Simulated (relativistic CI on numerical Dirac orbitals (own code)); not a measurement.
## Slater and spin-orbit integrals, Md⁶³⁺

These numbers are calculated, not measured: Dirac-Coulomb-Breit CI, orbitals from a KLI potential per configuration, QED by a radiative potential, unscaled Slater integrals (own radial code, finite nucleus).

Slater integrals F^k, G^k are unscaled and averaged over j, outside the closed core [Ar] 3d10; ζ comes from projecting the Hamiltonian with its Breit term on Σ l·s of the shell.

- 4s2 4p6 4d2: F^2(4d,4d) = 371370, F^4(4d,4d) = 253120, ζ(4d) = 311180 cm⁻¹; <r>(4d) = 0.2671, <r^2>(4d) = 0.08177 (bohr units).
- 4s2 4p6 4d 4f: ζ(4d) = 310890, F^2(4d,4f) = 376510, F^4(4d,4f) = 243420, G^1(4d,4f) = 356050, G^3(4d,4f) = 254350, G^5(4d,4f) = 189640, ζ(4f) = 68109 cm⁻¹; <r>(4d) = 0.2673, <r^2>(4d) = 0.08188, <r>(4f) = 0.2434, <r^2>(4f) = 0.06668 (bohr units).
- 4s2 4p5 4d3: ζ(4p) = 2.6899e+06, F^2(4d,4d) = 371330, F^4(4d,4d) = 253090, F^2(4p,4d) = 369860, G^1(4p,4d) = 452420, G^3(4p,4d) = 290500, ζ(4d) = 310480 cm⁻¹; <r>(4p) = 0.2668, <r^2>(4p) = 0.08111, <r>(4d) = 0.2671, <r^2>(4d) = 0.08179 (bohr units).

(1) Give the Racah parameters of the d shell in 4s2 4p6 4d2.

Averages of the first 10 configurations, taken without configuration mixing, which lowers the lowest level and can move excited configurations by several eV; other configurations of the list can lie among them:

```csv
Configuration,Parity,States,Average energy above the lowest level (eV)
4s2 4p6 4d2,even,45,122.9
4s2 4p6 4d 4f,odd,140,492.4
4s2 4p5 4d3,odd,720,619.8
4s2 4p5 4d2 4f,even,3780,985.5
4s 4p6 4d3,even,240,1155.0
4s 4p6 4d2 4f,odd,1260,1520.9
4s2 4p6 4f 5s,odd,28,1678.4
4s2 4p6 4d 5s,even,20,1310.1
4s2 4p6 4d 5p,odd,60,1549.4
4s2 4p6 4f2,even,91,866.2
```

## Answers

(1) B = F²/49 − 5F⁴/441 = 4709 cm⁻¹ and C = 35F⁴/441 = 20089 cm⁻¹.

The run behind this took 2 s (wall time) on one thread of AMD EPYC 7R43 (Zen 3). The host was shared, so the time is rough.
